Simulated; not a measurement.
Input (BHLYP/def2-TZVPD):

Input:
```yaml
crystal:
  periodic: [false, false, false]
  atoms:
    - {symbol: Ge, position_ang: [0.45971327, -0.54685647, 0.74244815]}
    - {symbol: O, position_ang: [2.01997716, -0.93290290, 0.28985494]}
    - {symbol: Br, position_ang: [-0.88201833, 0.71321801, -0.74506229]}
basis:
  gaussian:
    orbitals: def2-TZVPD
hamiltonian:
  xc: {name: BHLYP}
total_charge: -1
```

End of the output:

```
integrals: 0.08 GiB planned
1163 factors; their error is unknown
mean field: 0.77 GiB planned
mean field evaluation 1: about -128610.1118 eV, gradient 3.4e1 eV
mean field evaluation 2: about -128599.5442 eV, gradient 8.2e1 eV
mean field evaluation 4: about -128612.3980 eV, gradient 2.3e0 eV
mean field evaluation 8: about -128612.4051 eV, gradient 3.9e-2 eV
mean field evaluation 16: about -128613.5243 eV, gradient 2.4e-4 eV
mean field -128613.52425444 eV, -4726.4598389728 hartree, gradient 2.5e-5 eV, S^2 0.000000; 0 other end points of the search recorded, 0 dependent functions left out
reference -128613.52439759 eV, -4726.4598442335 hartree; 38, 38 occupied and 113, 113 virtual orbitals, 1163 factors
Total energy: -128613.52439759 eV, -4726.4598442335 hartree
```

This state (charge -1, singlet) is run at the relaxed geometry of the species with charge 0 and multiplicity 2.
